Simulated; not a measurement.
Consider the ligand exchange at the Si–N bond: `FBN[SiH3]` + `C=CCN` → `C=CCN[SiH3]` + `NBF`.

Isolated molecules relaxed with PBE0-D4/def2-TZVP; ΔE leaves out vibrations. CCSD(T)/CBS is the MP2 limit (def2-TZVPP, def2-QZVPP) plus CCSD(T) − MP2 in def2-TZVPP, frozen cores. This one scheme is used for every species. DFT in def2-TZVPP. B3LYP here is the variant with VWN-RPA as its local correlation; programs differ in this. HSE06 is defined as in plane-wave codes. Each species was taken in one conformer, which may not be the lowest.

```
             level  ΔE (kJ/mol)  difference from CCSD(T)/CBS
           BLYP-D4        -14.5                         -5.6
            B97M-V        -11.1                         -2.2
           PBE0-D4        -13.4                         -4.5
        r2SCANh-D4        -12.0                         -3.1
        r2SCAN0-D4        -12.0                         -3.1
          HSE06-D4        -13.3                         -4.4
               PBE        -12.6                         -3.7
            r2SCAN        -11.4                         -2.5
             B3LYP        -10.9                         -2.0
             BHLYP         -9.9                         -1.0
RPA@PBE/def2-TZVPP         -6.3                          2.6
      MP2/def2-SVP        -13.2                         -4.3
     CCSD/def2-SVP        -10.5                         -1.6
    MP2/def2-TZVPP        -10.9                         -2.0
    MP2/def2-QZVPP        -10.8                         -1.9
    CCSD/CBS(def2)         -8.3                          0.6
       CCSD(T)/CBS         -8.9                            0
```

Largest T1 diagnostic among the species: 0.012.

Leaving LDA and LC-ωPBE aside and taking each functional with its dispersion term where it has one, the values, not all of them listed here, spread over 4.0 kJ/mol, from BLYP-D4 to ωB97X-V. LDA lies −5.8 kJ/mol from PBE without D4.

CCSD(T)/CBS has its own doubt, a few kJ/mol and more with outer-core shells, so smaller differences from it don't rank the levels.

Wall times of runs on species here (6 to 14 atoms): BLYP-D4/def2-TZVPP single point (4 runs), 0.4 to 2.9 s each on 2 to 4 threads; CCSD(T)/def2-SVP single point (4 runs), 0.3 to 9.5 s each on 2 to 4 threads; r2SCAN0-D4/def2-TZVPP single point (4 runs), 0.75 to 7.5 s each on 2 to 4 threads; B97M-V/def2-TZVPP single point (4 runs), 1.1 to 13 s each on 2 to 4 threads; PBE0-D4/def2-TZVP relaxation (4 runs), 3 to 67 s each on 2 to 4 threads; CCSD(T)/def2-QZVPP single point, 2.8 min on 2 threads. The processor was Intel Xeon 6975P-C (where recorded). Some hosts were shared, so the times are rough. The program was a development build.
